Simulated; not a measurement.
Values are calculated unless marked as measured or tabulated.
Task: Species: the polonium ion Po+. Configuration: [Hg] 6p2 6f1 (not the ground configuration). Level of theory: Dirac Kohn-Sham, PBE, spin-unpolarised, spherical densities, point nucleus; open shells fill j = l - 1/2 first (a radial shooting solver on a logarithmic mesh with Libxc functionals). Some entries of the table are withheld. Estimate them.

| orbital | occ. | eigenvalue (hartree) | r(max) (bohr) |
|---|---|---|---|
| 1s1/2 | 2 | -3422.423 | 0.009468 |
| 2s1/2 | 2 | -617.5263 | 0.05545 |
| 2p1/2 | 2 | -593.4935 | 0.04041 |
| 2p3/2 | 4 | -503.1989 | 0.04836 |
| 3s1/2 | 2 | -150.2484 | 0.1561 |
| 3p1/2 | 2 | -139.4014 | (1) |
| 3p3/2 | 4 | -119.1137 | (2) |
| 3d3/2 | 4 | -101.4490 | 0.1250 |
| 3d5/2 | 6 | -97.16649 | 0.1293 |
| 4s1/2 | 2 | -35.34540 | 0.3500 |
| 4p1/2 | 2 | (3) | (4) |
| 4p3/2 | 4 | (5) | (6) |
| 4d3/2 | 4 | -17.90579 | (7) |
| 4d5/2 | 6 | -16.96699 | (8) |
| 4f5/2 | 6 | -6.98991 | 0.3325 |
| 5s1/2 | 2 | -6.82223 | 0.7540 |
| 4f7/2 | 8 | -6.77024 | 0.3369 |
| 5p1/2 | 2 | -5.15724 | 0.7870 |
| 5p3/2 | 4 | -4.15985 | 0.8622 |
| 5d3/2 | 4 | -1.81726 | (9) |
| 5d5/2 | 6 | -1.69032 | (10) |
| 6s1/2 | 2 | -1.11307 | 1.768 |
| 6p1/2 | 2 | -0.73768 | 2.023 |
| 6p3/2 | 0 | -0.62363 | 2.256 |
| 6f5/2 | 1 | -0.06990 | 14.39 |
| 6f7/2 | 0 | -0.06973 | 14.43 |

Result: 
(1) 3p1/2 r(max) (bohr): 0.1452
(2) 3p3/2 r(max) (bohr): 0.1612
(3) 4p1/2 eigenvalue (hartree): -30.61095
(4) 4p1/2 r(max) (bohr): 0.3472
(5) 4p3/2 eigenvalue (hartree): -25.57790
(6) 4p3/2 r(max) (bohr): 0.3793
(7) 4d3/2 r(max) (bohr): 0.3697
(8) 4d5/2 r(max) (bohr): 0.3793
(9) 5d3/2 r(max) (bohr): 0.9817
(10) 5d5/2 r(max) (bohr): 1.011

The calculation behind this took 0.26 s (wall time) on one thread (processor not recorded).
